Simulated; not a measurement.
Reaction (redistribution): `C[C](=O)[GeH2][F]` + `OC(F)O[SiH2]F` → `O[CH](F)[GeH2][F]` + `CC(=O)O[SiH2]F`

Computed with an electronic-structure code on PBE0-D4/def2-TZVP structures; ΔE is electronic, products minus reactants. CCSD(T)/CBS is the MP2 limit (def2-TZVPP, def2-QZVPP) plus CCSD(T) − MP2 in def2-TZVPP, frozen cores. DFT in def2-TZVPP. B3LYP here is the variant with VWN-RPA as its local correlation; programs differ in this. For Ge outer-core shells are correlated without core-valence functions, which leaves a few kJ/mol of doubt a bond. Scalar relativity is left out up to krypton. One conformer a species, not always the lowest.

`C[C](=O)[GeH2][F]`:

Z-matrix (Å, degrees):
```
C
C 1 1.495
H 1 1.090 2 110.6
H 1 1.094 2 109.5 3 -122.2
H 1 1.095 2 109.4 3 122.0
O 2 1.204 1 124.1 3 -0.5
Ge 2 2.008 1 119.2 3 179.6
F 7 1.750 2 107.4 1 -1.2
H 7 1.535 2 111.6 1 115.2
H 7 1.534 2 111.5 1 -117.7
```

`OC(F)O[SiH2]F`:

```xyz
10

O     2.166   -0.481    0.608
C     0.911    0.010    0.705
F     0.916    1.384    0.558
O     0.102   -0.513   -0.278
Si   -1.410   -0.021   -0.696
F    -2.357   -0.107    0.583
H     2.433   -0.450   -0.319
H     0.535   -0.201    1.709
H    -1.432    1.376   -1.168
H    -1.864   -0.998   -1.701
```

`O[CH](F)[GeH2][F]`:

Cartesian coordinates in Å:
```
O 0.467 0.575 1.507
C 0.207 0.728 0.165
F 1.354 1.123 -0.508
Ge -0.377 -1.039 -0.522
F -0.932 -0.736 -2.146
H 0.616 1.436 1.912
H -0.537 1.510 -0.035
H -1.590 -1.576 0.249
H 0.793 -2.022 -0.622
```

`CC(=O)O[SiH2]F`:

```xyz
11

C     0.181    0.378   -1.918
C     0.204    0.425   -0.428
O     0.637    1.331    0.244
O    -0.315   -0.660    0.158
Si   -0.268   -0.560    1.842
F    -0.928   -1.941    2.281
H     0.620    1.285   -2.325
H    -0.849    0.268   -2.262
H     0.731   -0.499   -2.263
H     1.119   -0.552    2.336
H    -1.132    0.525    2.335
```

| species | B3LYP energy (Eh) |
| --- | --- |
| `C[C](=O)[GeH2][F]` | -2331.47199 |
| `OC(F)O[SiH2]F` | -680.46121 |
| `O[CH](F)[GeH2][F]` | -2392.63578 |
| `CC(=O)O[SiH2]F` | -619.30745 |

Work out ΔE.

ΔE = (-2392.63578) + (-619.30745) − (-2331.47199) − (-680.46121) = -0.01003 Eh = -26.3 kJ/mol. CCSD(T)/CBS gives -28.6 kJ/mol.

Largest T1 diagnostic among the species: 0.014.

Wall-clock times of runs on species here (9 to 11 atoms): PBE0-D4/def2-TZVPP single point (4 runs), 2.2 to 5.5 s each; MP2/def2-QZVPP single point (4 runs), 16 to 43 s each; PBE0-D4/def2-TZVP relaxation (4 runs), 27 to 55 s each; CCSD(T)/def2-TZVPP single point (4 runs), 2.6 to 7.8 min each; PBE0-D4/def2-TZVP vibrational analysis (2 runs), 2.6 to 4.9 min each. They ran on 4 threads of various Arm Neoverse and Intel Xeon processors. The hosts were shared with other jobs. The program was a development build.
